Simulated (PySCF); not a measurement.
Screening by computed properties: pick the candidate that meets the target.

Each SMILES stands for a single optimised conformer of the isolated species, non-relativistic unless stated. Electronic properties by PySCF.

The conformers computed, where there is a choice (atom-mapped SMILES and torsion angles):
- `[CH3:1][CH:2]([CH3:3])[PH:4][CH:5]1[CH2:6][CH2:7]1`: C1–C2–P4–C5 -163°, C2–P4–C5–C6 -103°
- `[CH3:1][S:2][c:3]1[n:4][cH:5][n:6][nH:7]1`: C1–S2–C3–N4 0°
- `[CH2:1]=[CH:2][P:3]([CH3:4])[CH2:5][CH2:6][CH3:7]`: C1–C2–P3–C4 -131°, C2–P3–C5–C6 -76°, P3–C5–C6–C7 -179°
- `[N:1]#[C:2][CH2:3][C@@H:4]1[CH2:5][CH:6]=[CH:7][C:8]1=[O:9]`: C2–C3–C4–C5 -66°
- `[CH3:1][C:2](=[O:3])[c:4]1[cH:5][cH:6][cH:7][n:8][cH:9]1`: C1–C2–C4–C5 180°
- `[CH3:1][C:2](=[O:3])[c:4]1[cH:5][cH:6][n:7][cH:8][cH:9]1`: C1–C2–C4–C5 180°

**Question.** Wanted: electronic spatial extent ⟨r²⟩ about the centre of nuclear charge between 900 bohr² and 1220 bohr² (PBE0/def2-SVPD) and dipole moment above 1.6 D (PBE0/def2-SVPD), at GFN2-xTB geometries. Which candidate meets both?
A. `[C@H]1(F)[SiH2]C=C1C#N`
B. `N#CC[C@@H]1CC=CC1=O`
C. `P(CCC)(C)C=C`
D. `CC(C)PC1CC1`
E. `CSc1ncn[nH]1`

**Answer.** A. Computed values:
```
               species  electronic spatial extent ⟨r²⟩ about the centre of nuclear charge  dipole moment
          CSc1ncn[nH]1                                                          878 bohr²         1.93 D
[C@H]1(F)[SiH2]C=C1C#N                                                          911 bohr²         4.87 D
           CC(C)PC1CC1                                                         1199 bohr²         1.36 D
   N#CC[C@@H]1CC=CC1=O                                                         1234 bohr²         4.03 D
          P(CCC)(C)C=C                                                         1282 bohr²         1.16 D
```

**Question.** Wanted: smallest rotational constant below 1 GHz (GFN2-xTB) and HOMO energy below -6.8 eV (PBE0/def2-SVPD), at GFN2-xTB geometries. Which candidate meets both?
A. `n1cnc(SC)[nH]1`
B. `N#CC[C@@H]1CC=CC1=O`
C. `C1CC1PC(C)C`
D. `N#CC1=C[SiH2][C@@H]1F`

**Answer.** B. Computed values:
```csv
species,smallest rotational constant,HOMO energy
N#CC[C@@H]1CC=CC1=O,0.893 GHz,-7.69 eV
C1CC1PC(C)C,1.057 GHz,-6.85 eV
N#CC1=C[SiH2][C@@H]1F,1.223 GHz,-8.53 eV
n1cnc(SC)[nH]1,1.297 GHz,-6.66 eV
```

**Question.** Wanted: lowest singlet excitation below 3.8 eV (TDDFT PBE0/def2-SVPD) and static isotropic polarisability below 100 au (PBE0/def2-SVPD), at GFN2-xTB geometries. Which candidate meets both?
A. `CSc1ncn[nH]1`
B. `CC(=O)c1cccnc1`
C. `C=CP(C)CCC`
D. `N#CC[C@@H]1CC=CC1=O`
E. `CC(C)PC1CC1`

**Answer.** B. Computed values:
| species | lowest singlet excitation | static isotropic polarisability |
| --- | --- | --- |
| CC(=O)c1cccnc1 | 3.73 eV | 88.8 au |
| N#CC[C@@H]1CC=CC1=O | 3.85 eV | 83.4 au |
| C=CP(C)CCC | 5.05 eV | 101.8 au |
| CSc1ncn[nH]1 | 5.21 eV | 74.8 au |
| CC(C)PC1CC1 | 6.38 eV | 97.2 au |

**Question.** Wanted: HOMO–LUMO gap below 5.4 eV (PBE0/def2-SVPD) and lowest triplet excitation (Tamm–Dancoff) below 4 eV (TDA PBE0/def2-SVPD), at GFN2-xTB geometries. Which candidate meets both?
A. `CSc1ncn[nH]1`
B. `N#CC[C@@H]1CC=CC1=O`
C. `CC(=O)c1ccncc1`
D. `C1CC1PC(C)C`
E. `CC(=O)C1=CC=CN=C1`

**Answer.** C. Computed values:
| species | HOMO–LUMO gap | lowest triplet excitation (Tamm–Dancoff) |
| --- | --- | --- |
| CC(=O)c1ccncc1 | 5.36 eV | 3.15 eV |
| CC(=O)C1=CC=CN=C1 | 5.46 eV | 3.26 eV |
| N#CC[C@@H]1CC=CC1=O | 5.76 eV | 3.38 eV |
| CSc1ncn[nH]1 | 6.62 eV | 4.38 eV |
| C1CC1PC(C)C | 7.43 eV | 5.36 eV |

Time and hardware: 7 timed runs behind this (TDDFT PBE0/def2-SVPD; inputs of 11 to 20 atoms) needed 34 to 74 s of wall time each (median 61 s), on one thread of Arm Neoverse V1 or Intel Xeon Platinum 8488C (where recorded). Some hosts were shared with other jobs, which can slow a run.
